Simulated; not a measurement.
Reactions of C$_{2}$H$_{7}$BO, SMILES `CCBO`.

Gas-phase electronic energies from the program, PBE0-D4/def2-TZVP geometries. CBS: MP2 limit from def2 TZ/QZ plus the TZ coupled-cluster correction, frozen cores. This one scheme is used for every species. Functionals use def2-TZVPP. Elements past krypton have def2 core potentials. For Ge, I outer-core shells are correlated without core-valence functions, which leaves a few kJ/mol of doubt a bond. Scalar relativity is left out up to krypton. One conformer a species, not always the lowest.

```
                                                            reaction  CCSD/CBS(def2) (kcal/mol)  ωB97X-V (kcal/mol)
                             `CCBO` + `[SiH3]S` → `OBCS[SiH3]` + CH₄                       -0.7                -1.0
                              `CCBO` + `SCBCl` → `CCB(O)BCl` + CH₃SH                        7.2                 7.1
  `CCBO` + `[CH3][AlH][c]1ccccc1` → `[CH3][AlH][BH]O` + `CCc1ccccc1`                       20.1                19.3
                         `CCBO` + `CS[SiH3]` → `CS[SiH2]BO` + ethane                        5.8                 5.3
                                   `CCBO` + `NCSS` → `CNCSS` + `CBO`                        3.1                 2.4
                    `CCBO` + `[NH2][AlH2]` → `OB[NH][AlH2]` + ethane                      -25.2               -25.0
                               `CCBO` + `CC(C)S` → `CCSC(C)C` + `BO`                       10.9                10.6
                `CCBO` + `[CH3][AlH][I]` → `CC[BH][AlH][CH3]` + `OI`                      119.5               117.4
                                       `CCBO` + `BC` → `BCCBO` + CH₄                        0.3                 0.3
`CCBO` + `O[SiH]([SiH3])[GeH3]` → `CC[BH][GeH3]` + `O[SiH](O)[SiH3]`                       12.5                13.5
```

Give the CCSD(T)/CBS values in the same order. (Best estimate.)

The program gave: -1.4, 6.9, 19.9, 5.3, 2.9, -25.2, 10.3, 118.5, 0.0, 12.9 kcal/mol.

Largest T1 diagnostic: 0.014, for `BO`.

Wall times of runs on species here (3 to 18 atoms): PBE0-D4/def2-TZVPP single point (29 runs), 0.25 to 10 s each on 2 to 4 threads, plus one NVIDIA H100 GPU for 3 of the runs; PBE0-D4/def2-TZVP vibrational analysis (20 runs), 1.7 s to 5.4 min each on 2 to 4 threads, plus one NVIDIA H100 GPU for one of the runs. They ran on various AMD EPYC, Arm Neoverse and Intel Xeon processors (where recorded). Some hosts and some GPUs were shared with other jobs. The program was a development build.
